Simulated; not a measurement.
`[SiH3][CH]([SiH3])[GaH2]` + H₂S → `[SiH3][CH](S)[GaH2]` + SiH₄ at 600 K and 1 bar (substitution at a C–Si bond).

Program: an electronic-structure code. Geometries: PBE0-D4/def2-TZVP. ΔE: electronic, gas phase. CCSD(T)/CBS adds triple-zeta CCSD(T) − MP2 to the extrapolated MP2 energy (def2 sets, frozen cores). This one scheme is used for every species. For Ga outer-core shells are correlated without core-valence functions, which leaves a few kJ/mol of doubt a bond. Scalar relativity is left out up to krypton. Each species was taken in one conformer, which may not be the lowest. Close contacts that the SMILES don't draw, and that count in the energies: Ga···S 2.58 Å in `[SiH3][CH](S)[GaH2]`.

```
                   species  CCSD(T)/CBS energy (Eh)  H − E (kJ/mol)  S (J/(mol·K))
`[SiH3][CH]([SiH3])[GaH2]`              -2545.55189           288.5          517.8
                       H₂S               -398.97279            60.8          230.9
     `[SiH3][CH](S)[GaH2]`              -2653.03902           239.6          468.9
                      SiH₄               -291.46306           108.7          242.3
```

H − E and S are ideal-gas, rigid-rotor, harmonic terms from PBE0-D4/def2-TZVP, for one conformer and one mirror image of each species. 1 Eh = 2625.50 kJ/mol, R = 8.31446 J/(mol·K).

Q: By hand: ΔE, ΔH, ΔS and ΔG.

A: ΔE = (-2653.03902) + (-291.46306) − (-2545.55189) − (-398.97279) = 0.02260 Eh = 59.3 kJ/mol. Δ(H − E) = 239.6 + 108.7 − 288.5 − 60.8 = -1.0, so ΔH = 58.3 kJ/mol. ΔS = 468.9 + 242.3 − 517.8 − 230.9 = -37.5 J/(mol·K). ΔG = 58.3 − 600 × (-37.5)/1000 = 80.8 kJ/mol.

Q: By hand: the equilibrium constant, and the temperature at which ΔG would vanish if ΔH and ΔS stayed fixed.

A: log₁₀ K = −ΔG/(RT ln 10) = -7.0. ΔH and −TΔS have one sign here, so there is no such temperature.

TΔS isn't small against ΔH here. A doubt of 5 kJ/mol in ΔE shifts log₁₀ K by 0.4 here. Other conformers and mirror images would add mixing entropy, several J/(mol·K) or more a flexible species. Modes under 60 cm⁻¹, often nearly free rotors, make the harmonic entropy too high. These are equilibria of isolated gas molecules and say nothing of rates. Largest T1 diagnostic: 0.013 (customary marks: 0.02 for closed shells, 0.045 for open ones).

Wall times of runs on species here (3 to 13 atoms): PBE0-D4/def2-TZVP relaxation (4 runs), 0.6 s to 2.4 min each; PBE0-D4/def2-TZVP vibrational analysis (4 runs), 2.9 s to 3.9 min each. They ran on 2 to 4 threads of Arm Neoverse V2 or Intel Xeon 6975P-C (where recorded). Some hosts were shared with other jobs. The program was a development build.
